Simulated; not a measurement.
Reactions of CH9AlBNSi, SMILES `BN([SiH3])[CH2][AlH2]`.

Calculated with an electronic-structure code (gas phase, PBE0-D4/def2-TZVP geometries, no zero-point term in ΔE). CCSD(T)/CBS is the MP2 limit (def2-TZVPP, def2-QZVPP) plus CCSD(T) − MP2 in def2-TZVPP, frozen cores. This one scheme is used for every species. One conformer a species, not always the lowest. Close contacts that the SMILES don't draw, and that count in the energies: H···Al 1.95 Å in `BN([SiH3])[CH2][AlH2]`; Al···F 2.01 Å in `CB(F)[NH][AlH2]`; H···Al 1.86 Å in `N[SiH2]B[CH2][AlH2]`.

| reaction | MP2/CBS(def2) (eV) | HF/CBS(def2) (eV) | CCSD(T)/CBS(def2) (eV) |
| --- | --- | --- | --- |
| `BN([SiH3])[CH2][AlH2]` + `CB(N)F` → `CB(F)[NH][AlH2]` + `BN(C)[SiH3]` | -0.91 | -0.98 | -0.88 |
| `BN([SiH3])[CH2][AlH2]` + `B[SiH2]N` → `N[SiH2]B[CH2][AlH2]` + `BN[SiH3]` | -1.55 | -1.12 | -1.49 |
| `BN([SiH3])[CH2][AlH2]` + `BBO` → `BB[O][AlH2]` + `BN(C)[SiH3]` | -1.36 | -1.69 | -1.32 |
| `BN([SiH3])[CH2][AlH2]` + `NB(O)F` → `OB(F)[NH][AlH2]` + `BN(C)[SiH3]` | -0.99 | -1.21 | -0.97 |
| `BN([SiH3])[CH2][AlH2]` + `C[SiH](O)F` → `C[SiH](F)[O][AlH2]` + `BN(C)[SiH3]` | -1.65 | -2.00 | -1.61 |
| `BN([SiH3])[CH2][AlH2]` + CH₃OH → `C[O][AlH2]` + `BN(C)[SiH3]` | -1.36 | -1.62 | -1.32 |
| `BN([SiH3])[CH2][AlH2]` + H–F → `[F][AlH2]` + `BN(C)[SiH3]` | -1.86 | -2.24 | -1.84 |

Largest T1 diagnostic: 0.014, for `BB[O][AlH2]`.

Wall times of runs on species here (2 to 14 atoms): PBE0-D4/def2-TZVPP single point (17 runs), 0.15 to 5.5 s each; PBE0-D4/def2-TZVP vibrational analysis (14 runs), 1.2 s to 3.8 min each. They ran on 2 to 4 threads of various AMD EPYC and Arm Neoverse processors (where recorded). Some hosts were shared, and the program was a development build.
